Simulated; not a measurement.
Reaction (formal exchange of groups at a Ge–Br bond): `[Br][GeH2][Br]` + `BC(F)Br` → `[BH2][GeH2][Br]` + `FC(Br)Br`

Computed with an electronic-structure code on PBE0-D4/def2-TZVP structures; ΔE is electronic, products minus reactants. CCSD(T)/CBS is the MP2 limit (def2-TZVPP, def2-QZVPP) plus CCSD(T) − MP2 in def2-TZVPP, frozen cores. DFT in def2-TZVPP. B3LYP here is the variant with VWN-RPA as its local correlation; programs differ in this. For Br, Ge outer-core shells are correlated without core-valence functions, which leaves a few kJ/mol of doubt a bond. Scalar relativity is left out up to krypton. Close contacts that the SMILES don't draw, and that count in the energies: Br···B 2.28 Å in `BC(F)Br`.

`[Br][GeH2][Br]`:

Z-matrix (Å, degrees):
```
Ge
Br 1 2.295
Br 1 2.295 2 109.1
H 1 1.529 2 108.1 3 -117.4
H 1 1.529 2 108.1 3 117.4
```

`BC(F)Br`:

Z-matrix (Å, degrees):
```
B
Br 1 2.276
C 1 1.547 2 61.6
H 1 1.191 2 105.4 3 113.8
H 1 1.191 2 107.7 3 -112.9
F 3 1.333 1 121.4 2 -106.2
H 3 1.088 1 124.6 2 97.7
```

`[BH2][GeH2][Br]`:

Cartesian coordinates in Å:
```
B 1.160 0.534 0.226
Ge -0.743 -0.149 -0.137
Br -0.799 -2.469 -0.245
H 1.339 1.713 0.297
H 2.076 -0.214 0.367
H -1.732 0.241 0.975
H -1.302 0.345 -1.483
```

`FC(Br)Br`:

```xyz
5

F     0.346   -1.033    0.897
C    -0.109   -0.085    0.071
Br    0.455    1.647    0.700
Br    0.503   -0.438   -1.722
H    -1.195   -0.091    0.055
```

```json
{"level": "B3LYP-D4", "ΔE (kJ/mol)": "180.7"}
{"level": "BLYP", "ΔE (kJ/mol)": "176.8"}
{"level": "r2SCAN", "ΔE (kJ/mol)": "188.8"}
{"level": "SCS-MP2/def2-QZVPP", "ΔE (kJ/mol)": "177.0"}
```

**Question.** What does CCSD(T)/CBS give? (Best estimate.)

**Answer.** Computed: +177.5 kJ/mol. The listed levels differ from it by 3.2, -0.7, 11.3, -0.5 kJ/mol.

**Question.** What do rigid-rotor, harmonic-oscillator terms from PBE0-D4/def2-TZVP frequencies (298.15 K, 1 bar) make of the CCSD(T)/CBS value? (An estimate is asked.)

**Answer.** Computed: ΔZPE = -6.3 kJ/mol, ΔH = +172.9 kJ/mol, ΔS = 21 J/(mol·K), ΔG = +166.6 kJ/mol.

Largest T1 diagnostic among the species: 0.011.

At CCSD(T), def2-SVP lies +11.0 kJ/mol from the extrapolated value and def2-TZVPP +0.3 kJ/mol. Leaving LDA and LC-ωPBE aside and taking each functional with its dispersion term where it has one, the values, not all of them listed here, spread over 15.5 kJ/mol, from ωB97X-V to r2SCAN0-D4. LDA lies +7.6 kJ/mol from PBE without D4. From BLYP to BHLYP (50 % exact exchange), in def2-TZVPP and without D4, ΔE moves by +6.1 kJ/mol.

CCSD(T)/CBS has its own doubt, a few kJ/mol and more with outer-core shells, so smaller differences from it don't rank the levels.

Wall-clock times of runs on species here (5 to 7 atoms): PBE0-D4/def2-TZVPP single point (4 runs), 1.8 to 3.7 s each; B3LYP-D4/def2-TZVPP single point (4 runs), 2.7 to 6 s each; CCSD(T)/def2-SVP single point (4 runs), 2.7 to 7.5 s each; wB97X-V/def2-TZVPP single point (4 runs), 4.3 to 11 s each; PBE0-D4/def2-TZVP relaxation (4 runs), 11 to 39 s each; PBE0-D4/def2-TZVP vibrational analysis (4 runs), 32 s to 2.1 min each. They ran on 2 to 4 threads of Arm Neoverse V1 (where recorded). Some hosts were shared, and the program was a development build.
